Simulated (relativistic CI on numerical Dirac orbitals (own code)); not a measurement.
**Radial parameters of Lr8+**

These numbers are calculated, not measured: Dirac-Coulomb-Breit CI, orbitals from a KLI potential per configuration, a model potential for QED, unscaled Slater integrals (own radial code, finite nucleus).

Slater integrals F^k, G^k are unscaled and averaged over j, outside the closed core [Xe] 4f14 5d10; ζ comes from projecting the Hamiltonian with its Breit term on Σ l·s of the shell.

- 5f⁹6s²6p⁶: F^2(5f,5f) = 116550, F^4(5f,5f) = 77588, F^6(5f,5f) = 57562, ζ(5f) = 7017 cm⁻¹; <r>(5f) = 0.8692, <r^2>(5f) = 0.877 (bohr units).
- 5f¹⁰6s²6p⁵: F^2(5f,5f) = 115220, F^4(5f,5f) = 76606, F^6(5f,5f) = 56793, ζ(5f) = 6727.9, F^2(5f,6p) = 75130, G^2(5f,6p) = 41735, G^4(5f,6p) = 32553, ζ(6p) = 137180 cm⁻¹; <r>(5f) = 0.8784, <r^2>(5f) = 0.8968, <r>(6p) = 1.306, <r^2>(6p) = 1.905 (bohr units).
- 5f¹⁰6s6p⁶: F^2(5f,5f) = 115680, F^4(5f,5f) = 76947, F^6(5f,5f) = 57060, ζ(5f) = 6898.4, G^3(5f,6s) = 54692 cm⁻¹; <r>(5f) = 0.8752, <r^2>(5f) = 0.89, <r>(6s) = 1.106, <r^2>(6s) = 1.359 (bohr units).

Averages of the first 7 configurations, taken without configuration mixing, which lowers the lowest level and can move excited configurations by several eV; other configurations of the list can lie among them:

```
Configuration  Parity  States  Average energy above the lowest level (eV)
    5f⁹6s²6p⁶     odd    2002                                        12.5
   5f¹⁰6s²6p⁵     odd    6006                                        19.9
    5f¹⁰6s6p⁶    even    2002                                        70.3
  5f⁸6s²6p⁶7s    even    6006                                        68.9
    5f¹⁰6p⁶7s    even    2002                                       182.8
      5f¹¹6p⁶     odd     364                                       129.7
      5f¹²6p⁵     odd     546                                       136.7
```

Time and hardware: the calculation behind this took 1.2 s of wall time on one thread of Arm Neoverse V2. The host was shared with other jobs, which can slow a run.
